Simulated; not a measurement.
Gas-phase electronic energies from the program, PBE0-D4/def2-TZVP geometries. CCSD(T)/CBS adds triple-zeta CCSD(T) − MP2 to the extrapolated MP2 energy (def2 sets, frozen cores). This one scheme is used for every species. DFT in def2-TZVPP. B3LYP here is the variant with VWN-RPA as its local correlation; programs differ in this. For Se outer-core shells are correlated without core-valence functions, which leaves a few kJ/mol of doubt a bond. Scalar relativity is left out up to krypton. Each species was taken in one conformer, which may not be the lowest.

Consider the formal exchange of groups at the Si–H bond: `C[Se][SiH3]` + `CC[Se]C` → `C[Se][SiH2][Se]C` + `CC`.

```
             level  ΔE (kcal/mol)  difference from CCSD(T)/CBS
            PBE-D4          -26.3                         -0.7
         r2SCAN-D4          -26.4                         -0.8
          B3LYP-D4          -25.8                         -0.2
               PBE          -25.5                          0.1
     HF/def2-TZVPP          -24.1                          1.5
   CCSD/def2-TZVPP          -24.1                          1.5
CCSD(T)/def2-TZVPP          -24.3                          1.3
SCS-MP2/def2-QZVPP          -24.8                          0.8
      HF/CBS(def2)          -24.0                          1.6
    CCSD/CBS(def2)          -25.4                          0.2
       CCSD(T)/CBS          -25.6                            0
```

Largest T1 diagnostic among the species: 0.009.

The D4 term adds −1.3 kcal/mol with B3LYP and −0.8 kcal/mol with PBE0; it sums over pairs of atoms, weighted by their polarisabilities, and B3LYP, whose exchange is more repulsive, gets the larger term.

CCSD(T)/CBS has its own doubt, a few kJ/mol and more with outer-core shells, so smaller differences from it don't rank the levels.

Wall times of runs on species here (8 to 13 atoms): PBE-D4/def2-TZVPP single point (4 runs), 0.75 to 5.5 s each on 2 to 4 threads, plus one NVIDIA H100 GPU for one of the runs; CCSD(T)/def2-QZVPP single point, 4.8 min on 2 threads. They ran on AMD EPYC 7R13 or Arm Neoverse V1 (where recorded). Some hosts and some GPUs were shared, so the times are rough. The program was a development build.
